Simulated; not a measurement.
Species: K XII. Configuration: [He] 2s2 2p4 (the NIST ground configuration). Method: non-relativistic Kohn-Sham, TPSS, spin-polarised, spherical densities, point nucleus; open shells are filled with parallel spins first; meta-GGA in the generalised Kohn-Sham scheme; computed with a radial shooting solver on a logarithmic mesh with Libxc functionals.

Normalised radial functions P(r) = r R(r), r in bohr:

```
   r/bohr * 1s down, o 2s down (the largest magnitude, 3.13, reaches the edge; | marks zero, & curves that meet)
 0.007788                             |  o     *
  0.01039                             |   o       *
  0.01397                             |   o          *
  0.01878                             |    o            *
  0.02504                             |     o               *
  0.03367                             |      o                 *
  0.04527                             |      o                   *
  0.06086                             |     o                    *
  0.08118                             |   o                    *
   0.1091                             o                   *
   0.1467                        o    |            *
   0.1957                  o          |      *
   0.2631               o             |  *
   0.3538              o              |*
   0.4756                  o          *
   0.6344                       o     *
   0.8529                           o *
    1.147                             &
```

1s down: eigenvalue -3889.8 eV, 0 radial nodes, <r> = 0.0812 bohr, 90 % of the charge inside 0.145 bohr. 2s down: eigenvalue -660.28 eV, 1 radial node at r = 0.110 bohr, <r> = 0.370 bohr, 90 % of the charge inside 0.571 bohr.

Timing: the run behind this took 0.11 s (wall time) on one thread (processor not recorded).
